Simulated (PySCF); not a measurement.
**How a change of structure moves an absorption spectrum**

Method: TDDFT B3LYP/def2-SVPD, vertical, gas phase, core orbitals frozen in the response (PySCF 2.14.0, density-fitted response routines). Geometries: GFN2-xTB; one conformer of each isolated species. Triplets are in the Tamm–Dancoff approximation. 'Strongest' means the level of largest summed f among the lowest 8 singlets; it needn't be the same kind of state in each.

Parent: `COC(=S)O[SiH3]`, with lowest singlet excitation energy 4.09 eV, LUMO energy -1.13 eV, energy of the strongest computed level 5.89 eV, mean static polarisability 80.4 au, HOMO energy -6.64 eV. Its spectrum: 4.09 eV (f 0.000); 5.51 eV (f 0.050); 5.89 eV (f 0.128); 6.21 eV (f 0.009); 6.25 eV (f 0.017).

Shifts from the parent:

```csv
change,SMILES,Δ S1 (eV),Δ LUMO (eV),Δ strongest (eV),Δ α (au),Δ HOMO (eV)
H on C replaced by SCH3,CSCOC(=S)O[SiH3],-0.31,-0.12,-0.20,+34.6,+0.25
H on C replaced by OSiH3,[SiH3]OCOC(=S)O[SiH3],-0.34,-0.30,-0.34,+27.8,+0.07
H on C replaced by vinyl,C=CCOC(=S)O[SiH3],-0.29,+0.02,-0.13,+26.2,+0.32
```

Question: Predict the same shifts for this change: H on C replaced by OCH3 (`COCOC(=S)O[SiH3]`).

Answer: Δ lowest singlet excitation energy -0.28 eV, Δ LUMO energy -0.05 eV, Δ energy of the strongest computed level +0.03 eV, Δ mean static polarisability +18.3 au, Δ HOMO energy +0.25 eV. Spectrum: 3.81 eV (f 0.000); 5.22 eV (f 0.012); 5.72 eV (f 0.130); 5.92 eV (f 0.159); 5.96 eV (f 0.007). S1 falls most with H on C replaced by OSiH3 (-0.34 eV); all changes lower it. S1 is simply the lowest singlet of each species and needn't be the same kind of state throughout.

Lowest levels of each derivative:
- `COCOC(=S)O[SiH3]`: 3.81 eV (f 0.000); 5.22 eV (f 0.012); 5.72 eV (f 0.130)
- `CSCOC(=S)O[SiH3]`: 3.78 eV (f 0.000); 4.88 eV (f 0.001); 5.19 eV (f 0.016)
- `[SiH3]OCOC(=S)O[SiH3]`: 3.75 eV (f 0.000); 5.35 eV (f 0.015); 5.56 eV (f 0.147)
- `C=CCOC(=S)O[SiH3]`: 3.81 eV (f 0.000); 5.07 eV (f 0.034); 5.29 eV (f 0.001)

Timing: 5 timed runs behind this (TDDFT B3LYP/def2-SVPD; inputs of 12 to 16 atoms) took 24 s to 1.7 min of wall time each (median 53 s), on one thread of Arm Neoverse N1 or Arm Neoverse V2. The hosts were shared with other jobs.
